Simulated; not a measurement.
# Molecular dynamics of ClFGeH2

input.yaml

```yaml
crystal:
  periodic: [false, false, false]
  atoms:
    - { symbol: Ge, position_ang: [-0.267486, 0.056809, 0.344456] }
    - { symbol: H, position_ang: [0.982914, -0.053045, 1.398372] }
    - { symbol: F, position_ang: [1.771077, -0.039088, 0.365831] }
    - { symbol: H, position_ang: [-0.555783, 1.194482, -0.672082] }
    - { symbol: Cl, position_ang: [-0.930321, -1.705857, -0.728577] }
basis:
  gaussian: { orbitals: def2-TZVP }
hamiltonian:
  xc: b3lyp
  dispersion: d4
md:
  timestep: 0.5
  n_steps: 200
  ensemble: nve
  temperature: 100.0
  initial_velocities: maxwell_boltzmann
  seed: 11854
```

Command:

```bash
$ dft run input.yaml --threads 4 --pin off --max-ram 5120MiB --backend cpu --events-out ev --progress --plain --runs-dir out
```

It starts at the highest image of a converged band. Of that band: Neighbouring images differ by up to 1.7 eV, so the band resolves the path poorly. A vibrational analysis at the climbing image gives one clearly imaginary mode, 1354i cm⁻¹: a first-order saddle point.

Output, in part (step lines, the closing report, with atoms numbered from 0):

```
md step     0: t =     0.00 fs  T =   100.0 K  F+E_penalty+E_count = -71793.35886729 eV  E_kin = 0.038778 eV  conserved = -71793.32008929 eV  (28 SCF iters)
md step     1: t =     0.50 fs  T =   100.1 K  F+E_penalty+E_count = -71793.35891324 eV  E_kin = 0.038827 eV  conserved = -71793.32008644 eV  (30 SCF iters)
md step     2: t =     1.00 fs  T =   100.8 K  F+E_penalty+E_count = -71793.35915827 eV  E_kin = 0.039080 eV  conserved = -71793.32007806 eV  (30 SCF iters)
md step     3: t =     1.50 fs  T =   102.3 K  F+E_penalty+E_count = -71793.35973829 eV  E_kin = 0.039674 eV  conserved = -71793.32006449 eV  (30 SCF iters)
md step     4: t =     2.00 fs  T =   105.3 K  F+E_penalty+E_count = -71793.36087377 eV  E_kin = 0.040828 eV  conserved = -71793.32004602 eV  (30 SCF iters)
md step     5: t =     2.50 fs  T =   110.5 K  F+E_penalty+E_count = -71793.36286339 eV  E_kin = 0.042840 eV  conserved = -71793.32002336 eV  (30 SCF iters)
md step     6: t =     3.00 fs  T =   118.8 K  F+E_penalty+E_count = -71793.36607452 eV  E_kin = 0.046077 eV  conserved = -71793.31999715 eV  (30 SCF iters)
md step     7: t =     3.50 fs  T =   131.4 K  F+E_penalty+E_count = -71793.37093377 eV  E_kin = 0.050966 eV  conserved = -71793.31996799 eV  (30 SCF iters)
[... lines left out ...]
Total energy: -71794.10108826 eV, -2638.3845512039 hartree
Atom 0 at    -0.784954     0.121423     0.332557 Å, force    -0.045725     1.191189     0.794538 eV/Å
Atom 1 at     2.815328     0.315080     0.018140 Å, force     1.958948    -1.795711     1.338670 eV/Å
Atom 2 at     3.469621    -0.273377     0.478953 Å, force    -2.074128     1.825969    -1.385920 eV/Å
Atom 3 at     0.416301     0.868120    -0.486033 Å, force     0.046530    -0.291784    -0.045895 eV/Å
Atom 4 at    -0.860162    -1.713865    -0.730866 Å, force     0.114374    -0.929663    -0.701393 eV/Å
Dipole moment:    -0.379590     0.421865    -0.022499 e Å
```

The steps, from the saved trajectory:

```json
{"time (fs)": "0.0", "T (K)": "100", "potential energy less start (eV)": "0.000", "conserved less start (meV/atom)": "0.00"}
{"time (fs)": "3.0", "T (K)": "119", "potential energy less start (eV)": "-0.007", "conserved less start (meV/atom)": "0.02"}
{"time (fs)": "6.0", "T (K)": "305", "potential energy less start (eV)": "-0.079", "conserved less start (meV/atom)": "0.06"}
{"time (fs)": "9.0", "T (K)": "849", "potential energy less start (eV)": "-0.291", "conserved less start (meV/atom)": "-0.14"}
{"time (fs)": "12.0", "T (K)": "1277", "potential energy less start (eV)": "-0.456", "conserved less start (meV/atom)": "0.04"}
{"time (fs)": "15.0", "T (K)": "1556", "potential energy less start (eV)": "-0.565", "conserved less start (meV/atom)": "-0.06"}
{"time (fs)": "18.0", "T (K)": "1980", "potential energy less start (eV)": "-0.731", "conserved less start (meV/atom)": "-0.29"}
{"time (fs)": "21.0", "T (K)": "2115", "potential energy less start (eV)": "-0.780", "conserved less start (meV/atom)": "0.15"}
{"time (fs)": "24.0", "T (K)": "2044", "potential energy less start (eV)": "-0.754", "conserved less start (meV/atom)": "0.04"}
{"time (fs)": "27.0", "T (K)": "2341", "potential energy less start (eV)": "-0.871", "conserved less start (meV/atom)": "-0.45"}
{"time (fs)": "30.0", "T (K)": "2264", "potential energy less start (eV)": "-0.840", "conserved less start (meV/atom)": "-0.12"}
{"time (fs)": "33.0", "T (K)": "2041", "potential energy less start (eV)": "-0.752", "conserved less start (meV/atom)": "0.15"}
{"time (fs)": "36.0", "T (K)": "2390", "potential energy less start (eV)": "-0.891", "conserved less start (meV/atom)": "-0.50"}
{"time (fs)": "39.0", "T (K)": "2439", "potential energy less start (eV)": "-0.909", "conserved less start (meV/atom)": "-0.47"}
{"time (fs)": "42.0", "T (K)": "2181", "potential energy less start (eV)": "-0.806", "conserved less start (meV/atom)": "0.17"}
{"time (fs)": "45.0", "T (K)": "2567", "potential energy less start (eV)": "-0.958", "conserved less start (meV/atom)": "-0.28"}
{"time (fs)": "48.0", "T (K)": "2677", "potential energy less start (eV)": "-1.002", "conserved less start (meV/atom)": "-0.50"}
{"time (fs)": "51.0", "T (K)": "2370", "potential energy less start (eV)": "-0.880", "conserved less start (meV/atom)": "0.08"}
{"time (fs)": "54.0", "T (K)": "2539", "potential energy less start (eV)": "-0.945", "conserved less start (meV/atom)": "0.08"}
{"time (fs)": "57.0", "T (K)": "2494", "potential energy less start (eV)": "-0.930", "conserved less start (meV/atom)": "-0.32"}
{"time (fs)": "60.0", "T (K)": "2253", "potential energy less start (eV)": "-0.835", "conserved less start (meV/atom)": "-0.06"}
{"time (fs)": "63.0", "T (K)": "2153", "potential energy less start (eV)": "-0.795", "conserved less start (meV/atom)": "0.31"}
{"time (fs)": "66.0", "T (K)": "2068", "potential energy less start (eV)": "-0.764", "conserved less start (meV/atom)": "-0.11"}
{"time (fs)": "69.0", "T (K)": "2066", "potential energy less start (eV)": "-0.764", "conserved less start (meV/atom)": "-0.30"}
{"time (fs)": "72.0", "T (K)": "1858", "potential energy less start (eV)": "-0.681", "conserved less start (meV/atom)": "0.16"}
{"time (fs)": "75.0", "T (K)": "1791", "potential energy less start (eV)": "-0.655", "conserved less start (meV/atom)": "0.12"}
{"time (fs)": "78.0", "T (K)": "2022", "potential energy less start (eV)": "-0.748", "conserved less start (meV/atom)": "-0.56"}
{"time (fs)": "81.0", "T (K)": "1988", "potential energy less start (eV)": "-0.734", "conserved less start (meV/atom)": "-0.46"}
{"time (fs)": "84.0", "T (K)": "1819", "potential energy less start (eV)": "-0.666", "conserved less start (meV/atom)": "0.19"}
{"time (fs)": "87.0", "T (K)": "2045", "potential energy less start (eV)": "-0.755", "conserved less start (meV/atom)": "-0.25"}
{"time (fs)": "90.0", "T (K)": "2222", "potential energy less start (eV)": "-0.825", "conserved less start (meV/atom)": "-0.50"}
{"time (fs)": "93.0", "T (K)": "2065", "potential energy less start (eV)": "-0.762", "conserved less start (meV/atom)": "0.03"}
{"time (fs)": "96.0", "T (K)": "2047", "potential energy less start (eV)": "-0.753", "conserved less start (meV/atom)": "0.28"}
{"time (fs)": "99.0", "T (K)": "2187", "potential energy less start (eV)": "-0.810", "conserved less start (meV/atom)": "-0.20"}
```

The run went to its last step. The conserved energy stayed within 0.57 meV per atom of its start (net change 0.14 meV per atom), so the integration is sound. The kinetic energy rose, since the run started high on the potential surface and went downhill. It ends in pieces (ClGeH + FH), so much of that is their flight and rotation, not heat. A run of 0.1 ps of so small a system gives no equilibrium averages. The orbitals stay closed-shell, which can raise the energy where a bond breaks towards radicals; this wasn't checked here.

Between its relaxed ends the band would form H2–F3 and break Ge1–H2, Ge1–F3. These pairs go: H2–F3 1.30 → 0.99 Å, Ge1–H2 1.64 → 3.62 Å, Ge1–F3 2.04 → 4.28 Å. In the last frame they stand as after the step (other bonds may differ from the relaxed reactants and products). It ends as ClGeH + FH. Pairs count as bonded within 1.25 times the sum of covalent radii (0.12 Å more for H–H).

Last frame:

```xyz
5
Properties=species:S:1:pos:R:3
Ge -0.785 0.121 0.333
H 2.815 0.315 0.018
F 3.470 -0.273 0.479
H 0.416 0.868 -0.486
Cl -0.860 -1.714 -0.731
```

The run took 3.4 min on 4 threads of Arm Neoverse V2, with other jobs on the host, peak memory 0.25 GiB.
